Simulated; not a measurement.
`[CH3][Sn]([NH2])([F])[F]` + HBr → `[CH3][Sn]([F])([F])[Br]` + NH₃ at 298.15 K and 1 bar (ligand exchange at the Sn–N bond).

Computed with an electronic-structure code on PBE0-D4/def2-TZVP structures; ΔE is electronic, products minus reactants. CCSD(T)/CBS adds triple-zeta CCSD(T) − MP2 to the extrapolated MP2 energy (def2 sets, frozen cores). This one scheme is used for every species. def2 core potentials past Kr. For Br, Sn outer-core shells are correlated without core-valence functions, which leaves a few kJ/mol of doubt a bond. Scalar relativity is left out up to krypton. One conformer a species, not always the lowest.

```json
{"species": "`[CH3][Sn]([NH2])([F])[F]`", "CCSD(T)/CBS energy (Eh)": "-509.47039", "H − E (kJ/mol)": "196.8", "S (J/(mol·K))": "399.1"}
{"species": "HBr", "CCSD(T)/CBS energy (Eh)": "-2573.91920", "H − E (kJ/mol)": "24.6", "S (J/(mol·K))": "198.6"}
{"species": "`[CH3][Sn]([F])([F])[Br]`", "CCSD(T)/CBS energy (Eh)": "-3026.91793", "H − E (kJ/mol)": "131.5", "S (J/(mol·K))": "396.2"}
{"species": "NH₃", "CCSD(T)/CBS energy (Eh)": "-56.50880", "H − E (kJ/mol)": "100.5", "S (J/(mol·K))": "192.4"}
```

H − E and S are ideal-gas, rigid-rotor, harmonic terms from PBE0-D4/def2-TZVP, for one conformer and one mirror image of each species. 1 Eh = 2625.50 kJ/mol, R = 8.31446 J/(mol·K).

By hand: ΔE, ΔH, ΔS and ΔG.

ΔE = (-3026.91793) + (-56.50880) − (-509.47039) − (-2573.91920) = -0.03714 Eh = -97.5 kJ/mol. Δ(H − E) = 131.5 + 100.5 − 196.8 − 24.6 = 10.6, so ΔH = -86.9 kJ/mol. ΔS = 396.2 + 192.4 − 399.1 − 198.6 = -9.1 J/(mol·K). ΔG = -86.9 − 298.15 × (-9.1)/1000 = -84.2 kJ/mol.

By hand: the equilibrium constant, and the temperature at which ΔG would vanish if ΔH and ΔS stayed fixed.

log₁₀ K = −ΔG/(RT ln 10) = 14.8. ΔG = 0 at ΔH/ΔS = 9549 K, far beyond where these terms or the molecules hold.

The number of gas molecules stays the same, so ΔS is small and ΔH decides. A doubt of 5 kJ/mol in ΔE shifts log₁₀ K by 0.9 here. Other conformers and mirror images would add mixing entropy, several J/(mol·K) or more a flexible species. Modes under 60 cm⁻¹, often nearly free rotors, make the harmonic entropy too high. These are equilibria of isolated gas molecules and say nothing of rates. Largest T1 diagnostic: 0.013 (customary marks: 0.02 for closed shells, 0.045 for open ones).

Wall times of runs on species here (2 to 10 atoms): PBE0-D4/def2-TZVP relaxation (4 runs), 2.4 to 75 s each; PBE0-D4/def2-TZVP vibrational analysis (4 runs), 3.5 s to 2.6 min each. They ran on 2 to 4 threads of various AMD EPYC and Arm Neoverse processors. The hosts were shared, so the times are rough. The program was a development build.
